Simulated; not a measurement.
A structure relaxed at PBE0-D4/def2-SVP, charge 0, singlet:

Cartesian coordinates in Å:
```
Pt -0.013 -0.023 -0.026
H -1.034 -0.539 1.171
P -1.656 1.435 -0.578
C -3.243 0.668 -1.064
C -2.123 2.610 0.744
H -1.450 2.328 -1.664
H -3.078 0.020 -1.937
H -4.004 1.425 -1.307
H -3.589 0.040 -0.231
H -2.442 2.029 1.621
H -1.243 3.204 1.027
H -2.933 3.282 0.423
H 1.007 0.492 -1.224
P 1.636 -1.470 0.541
C 2.220 -2.567 -0.801
C 3.166 -0.678 1.157
H 1.396 -2.419 1.570
H 1.378 -3.170 -1.166
H 3.029 -3.232 -0.461
H 2.574 -1.935 -1.628
H 3.538 0.001 0.377
H 2.928 -0.080 2.048
H 3.936 -1.422 1.408
```

(1) Give its formula, name or SMILES.

(2) Summarise the bond lengths by kind (pairs closer than 1.2 times the sum of covalent radii, bridged metal pairs left out).

Results:

(1) trans-PtH2(PMe2H)2 (C4H16P2Pt).

(2) 4 × C–P 1.83 Å; 2 × P–Pt 2.27 Å; 12 × C–H 1.10 Å; 2 × H–P 1.42 Å; 2 × H–Pt 1.66 Å. The metal has 4 neighbours: H 1.66 Å, P 2.27 Å, H 1.66 Å, P 2.27 Å.

In the def2 sets Pt takes a core potential; there is no spin–orbit coupling. The relaxation made no stability test and no search for a lower SCF solution.

Cost: the PBE0-D4/def2-SVP relaxation behind this (23 atoms in its input) took 49 s on 4 threads of Arm Neoverse N1. Command: `dft run in.yaml --threads 4 --pin off --events-out ev --progress --plain --max-ram 8704MiB`. The host was shared with other jobs. The program was a development build.
